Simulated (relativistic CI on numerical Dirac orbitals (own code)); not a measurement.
## Forbidden lines of Cn⁶¹⁺

Calculated at this level of theory: Dirac-Coulomb-Breit CI, orbitals from a KLI potential per configuration, model QED (radiative potential, 1s self-energy scaled to tabulated hydrogen-like ionisation energies up to Z = 110 and extrapolated), unscaled Slater integrals (own radial code, finite nucleus).

Configurations in the expansion (outside the closed core [Ar] 3d10): 4s2.4p6.4d10.4f5, 4s2.4p6.4d9.4f6, 4s2.4p6.4d10.4f4.5s, 4s2.4p5.4d10.4f6, 4s2.4p6.4d10.4f3.5s2, 4s2.4p6.4d10.4f4.5p, 4s.4p6.4d10.4f6, 4s2.4p6.4d10.4f3.5s.5p, 4s2.4p6.4d10.4f4.5d, 4s2.4p6.4d10.4f3.5s.5d, 4s2.4p6.4d10.4f3.5p2, 4p6.4d10.4f7, 4s2.4p5.4d10.4f4.5s2. Levels of other configurations are missing.

```tsv
λ vac (nm)	Lower	Upper	Type	A (s⁻¹)	gf	Branching (%)
26.569	4s2.4p6.4d10.4f5 6H°_5/2 [3]	4s2.4p6.4d10.4f5 4F°_5/2 [25]	M1	7.35e+05	4.67e-05	62.6
26.648	4s2.4p6.4d10.4f5 2L°_15/2 [6]	4s2.4p6.4d10.4f5 4K°_13/2 [34]	M1	3.21e+05	4.78e-05	71.8
27.757	4s2.4p6.4d10.4f5 4G°_7/2 [2]	4s2.4p6.4d10.4f5 6F°_7/2 [19]	M1	3.60e+05	3.33e-05	24.5
28.502	4s2.4p6.4d10.4f5 4G°_7/2 [2]	4s2.4p6.4d10.4f5 6F°_5/2 [17]	M1	6.06e+05	4.43e-05	32.5
28.943	4s2.4p6.4d10.4f5 6H°_5/2 [3]	4s2.4p6.4d10.4f5 6F°_7/2 [19]	M1	9.59e+05	9.63e-05	65.2
29.581	4s2.4p6.4d10.4f5 2H°_9/2 [7]	4s2.4p6.4d10.4f5 4G°_7/2 [26]	M1	5.03e+05	5.28e-05	77.5
29.755	4s2.4p6.4d10.4f5 6H°_5/2 [3]	4s2.4p6.4d10.4f5 6F°_5/2 [17]	M1	6.98e+05	5.56e-05	37.5
29.783	4s2.4p6.4d10.4f5 4G°_7/2 [2]	4s2.4p6.4d10.4f5 6H°_9/2 [16]	M1	1.62e+06	2.16e-04	91.9
30.566	4s2.4p6.4d10.4f5 2K°_13/2 [9]	4s2.4p6.4d10.4f5 4L°_15/2 [29]	M1	3.97e+05	8.90e-05	99.8
30.579	4s2.4p6.4d10.4f5 4F°_3/2 [4]	4s2.4p6.4d10.4f5 6F°_5/2 [17]	M1	5.43e+05	4.57e-05	29.2
30.602	4s2.4p6.4d10.4f5 2L°_15/2 [6]	4s2.4p6.4d10.4f5 4M°_17/2 [24]	M1	6.05e+05	1.53e-04	100.0
30.683	4s2.4p6.4d10.4f5 4G°_5/2 [1]	4s2.4p6.4d10.4f5 4F°_3/2 [4]	M1	5.12e+05	2.89e-05	100.0
31.316	4s2.4p6.4d10.4f5 4D°_1/2 [5]	4s2.4p6.4d10.4f5 4F°_3/2 [20]	M1	7.05e+05	4.15e-05	57.1
31.560	4s2.4p6.4d10.4f5 4G°_5/2 [1]	4s2.4p6.4d10.4f5 6H°_5/2 [3]	M1	8.41e+05	7.53e-05	100.0
32.309	4s2.4p6.4d10.4f5 2L°_15/2 [6]	4s2.4p6.4d10.4f5 4M°_15/2 [18]	M1	7.72e+05	1.93e-04	88.8
33.063	4s2.4p6.4d10.4f5 2H°_9/2 [7]	4s2.4p6.4d10.4f5 6H°_11/2 [21]	M1	5.33e+05	1.05e-04	58.8
33.103	4s2.4p6.4d10.4f5 4G°_5/2 [1]	4s2.4p6.4d10.4f5 4G°_7/2 [2]	M1	9.83e+05	1.29e-04	100.0
33.683	4s2.4p6.4d10.4f5 2I°_11/2 [8]	4s2.4p6.4d10.4f5 4L°_13/2 [23]	M1	2.75e+05	6.54e-05	34.5
34.460	4s2.4p6.4d10.4f5 2K°_13/2 [9]	4s2.4p6.4d10.4f5 4L°_13/2 [23]	M1	4.98e+05	1.24e-04	62.6
34.584	4s2.4p6.4d10.4f5 2I°_11/2 [8]	4s2.4p6.4d10.4f5 6H°_11/2 [21]	M1	3.25e+05	7.00e-05	35.9
```

Terms are leading LS components. Brackets give the number of a level in order of energy, since labels repeat. The list gives strong lines, with weight on those to low levels, among the lowest 400 of 9793 levels, so that lines to higher ones, which can be the strongest, are missing. Levels whose partners in the same complex of configurations lie outside the list can be far off, and so can their lines. Rates are taken at the computed energies, electric ones in the length gauge.

At this charge energies of transitions that change n are usually good to better than 1 %, and those within a shell (Δn = 0) to a few per cent.

(1) From the table, what is the radiative lifetime of 4s2.4p6.4d10.4f5 6F°_5/2?

## Answers

(1) The listed rates from this level add up to about 1.85e+06 s⁻¹, 99 % of its decay; with all channels τ = 5.37e-07 s.

LS names give the leading component of a level, which can be under half, so a name can repeat, a term be missing and a line seem to break the LS rules.

The calculation behind this took 9 s on one thread (processor not recorded).
